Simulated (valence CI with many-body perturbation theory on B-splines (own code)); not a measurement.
## Questions on Fm69+

Calculated by relativistic CI+MBPT: three valence electrons over a frozen Dirac-Fock core [Ar] 3d10, a basis of 9 s, 9 p, 8 d, 6 f, 3 g, 1 h functions for each j, with the one-electron correlation potential Σ1 (screened to all orders), the two-electron term Σ2, the three-electron term Σ3, Breit, model QED; selected single and double excitations, second order for the rest, scaled by the run's own slope (own B-spline code, finite nucleus).

The last digits are not significant, and no measured levels were compared; by estimate large intervals hold to a few tenths of a per cent, small ones and those within an open d or f shell to about a per cent.

Levels are named by their leading jj configuration (3d3/2^4 stands for four electrons in 3d with j = 3/2), which in mixed levels can hold well under half, so a name can repeat and another be missing.

Rates and lifetimes use the calculated energies. Strong lines usually hold to 10 to 20 %, long lifetimes can be off by a factor of two.

What is the ground level?

(4s^2 4p1/2) J=1/2, composition 100 % 4s²4p ²P°, g = 0.650.

What are the static dipole polarisabilities of the lowest levels?

(4s^2 4p1/2) J=1/2 0.00537 bohr³, of which the core gives 0.000465.

Where does the other parity begin?

At (4s 4p1/2^2) J=1/2, 173.1 eV.

Among levels below 1368.2 eV, which E1 lines absorb most strongly from the ground level?

to (4s^2 4d3/2) J=3/2 at 1.630 nm, f = 1.08; to (4s 4p1/2 4p3/2) J=3/2 at 1.816 nm, f = 0.564; to (4s 4p1/2 4p3/2) J=1/2 at 1.809 nm, f = 0.491.

What is the ionisation energy?

5517.2 eV; NIST lists 5510 ± 50 eV (theoretical).

How well does LS coupling describe the low levels?

Among the lowest 20 levels the leading LS term, summed over configurations, holds 64 % on average. For single configurations the figures are 64 % in LS and 98 % in jj coupling. Terms mix most in the J = 3/2 level at 935.2 eV, where the leading one holds 32 %.

Time and hardware: the calculation behind this took 35 s on one thread of Arm Neoverse V1. The host was shared with other jobs, which can slow a run.
